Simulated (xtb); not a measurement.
C₂H₃O (SMILES C[C-]=O), charge -1, singlet, geometry from GFN2-xTB; GFN2-xTB run with xtb 6.7.1.

This input is right and runs as meant.

The xtb input:
```
$ xtb mol.xyz --gfn 2 --chrg -1 --uhf 0 --json

# file mol.xyz
6

O      1.20222232     0.35798886     0.02041500
C     -0.02392463     0.67055660    -0.01272229
C     -0.96955705    -0.66523219    -0.00962122
H     -0.42231874    -1.62047315     0.01999328
H     -1.63707983    -0.62162665     0.85936536
H     -1.59748991    -0.65375760    -0.90861757
```

It converges to -9.95458 Eh.

Edit:
```diff
-H     -1.63707983    -0.62162665     0.85936536
+Hh    -1.63707983   -0.62162665    0.85936536
```

Predict the outcome of the edited job.

The element symbol of atom 5 was typed as Hh. The program stops before any SCF cycle: `-1- Error: Cannot map symbol to atomic number`.

Edit:
```diff
-H     -1.63707983    -0.62162665     0.85936536
+H    -1,63707983   -0.62162665    0.85936536
```

Predict the outcome of the edited job.

A coordinate of atom 5 has a decimal comma. The run ends without an error, but with the wrong result: -9.87584 Eh against -9.95458 Eh for the correct input (49.41 kcal/mol). Signs: gap 2.56 eV in place of 2.50 eV; gradient norm 0.396 Eh/bohr in place of 0.000 Eh/bohr.

Edit:
```diff
-$ xtb mol.xyz --gfn 2 --chrg -1 --uhf 0 --json
+$ xtb mol.xyz --gfn 3 --chrg -1 --uhf 0 --json
```

What happens when this is run?

--gfn 3 names no method. The program accepts it and gives the same energy as the correct input, -9.95458 Eh, so here the slip does no harm.

Edit:
```diff
 6
-
```

Predict the outcome of the edited job.

The XYZ file lacks its comment line. The program stops before any SCF cycle: `-1- Error: Atom number missmatch in xyz file`.
